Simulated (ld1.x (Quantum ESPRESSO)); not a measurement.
lutetium (Lu) PAW: all-electron and pseudo phase curves

- Element: lutetium
- Generator: ld1.x (Quantum ESPRESSO) 7.5
- Type: PAW
- Functional: PBE
- Relativity: scalar-relativistic
- Frozen core: [Kr] 4d10 4f14
- Valence charge: 11
- Reference configuration: 5s2 5p6 5d1 6s1.75 6p0.25
- Partial waves: 5s (bound): rcut 1.70, rcutus 2.15 bohr; 6s (bound): rcut 1.70, rcutus 2.15 bohr; 5p (bound): rcut 2.05, rcutus 2.65 bohr; 6p (bound): rcut 2.05, rcutus 2.65 bohr; 5d (bound): rcut 1.80, rcutus 2.00 bohr; 5d channel at 0.45 Ry: rcut 1.80, rcutus 2.00 bohr
- Local potential: all-electron potential smoothed inside 1.55 bohr (lloc = -2)
- Core correction: Bessel-smoothed model core inside 1.85 bohr
- Augmentation charge: PSQ, inside the norm-conserving radii

The phase is arctan(r·u′/u) with u = r·R(r), unwrapped; energies in Ry, scanned from -7 to 5 Ry. A pole is an energy at which the radial function vanishes at the test radius. The pseudo phase is shifted by a multiple of π to meet the all-electron one at the reference energy, and phase errors are pseudo minus all-electron; the curves can meet again beyond the range given. Levels narrower than the energy grid can be missing from the lists of poles.

```csv
channel,radius (bohr),reference energy (Ry),"poles, all-electron","poles, pseudo",unbroken range about the reference energy with phases within 0.05 rad,phase error 1 Ry above the reference energy (rad)
s,2.91,-0.36,"-4.50, 1.86","-4.50, 1.82",below 3.6,-0.001
p,2.91,-0.11,"-2.27, 3.27","-2.91, -2.27, 2.98",-2.4 to 0.6,-0.068
d,2.91,-0.15,0.51,0.51,the whole range,-0.000
```

The ghost test of this file was not conclusive. Its overlap operator is not positive definite in a basis up to 400 Ry (lowest eigenvalue p -0.35), so the file is unfit for use: the generalised eigenproblem breaks down once the basis is large enough, and its test numbers describe a broken file.

Phases in the s channel:

```
E (Ry)  all-electron  pseudo
 -7.00         1.431   1.431
 -6.48         1.424   1.424
 -5.96         1.415   1.415
 -5.44         1.405   1.404
 -4.92         1.385   1.385
 -4.40        -1.706  -1.706
 -3.88        -1.758  -1.758
 -3.36        -1.781  -1.781
 -2.84        -1.808  -1.808
 -2.32        -1.846  -1.847
 -1.80        -1.906  -1.906
 -1.28        -2.015  -2.016
 -0.76        -2.287  -2.288
 -0.24        -3.244  -3.244
  0.28        -4.236  -4.237
  0.80        -4.522  -4.524
  1.32        -4.641  -4.643
  1.84        -4.710  -4.714
  2.36        -4.762  -4.770
  2.88        -4.810  -4.825
  3.40        -4.864  -4.897
  3.92        -4.939  -5.032
  4.44        -5.074  -5.522
  4.96        -5.436  -7.211
```

The calculation behind this needed 5.6 s on one thread (processor not recorded).
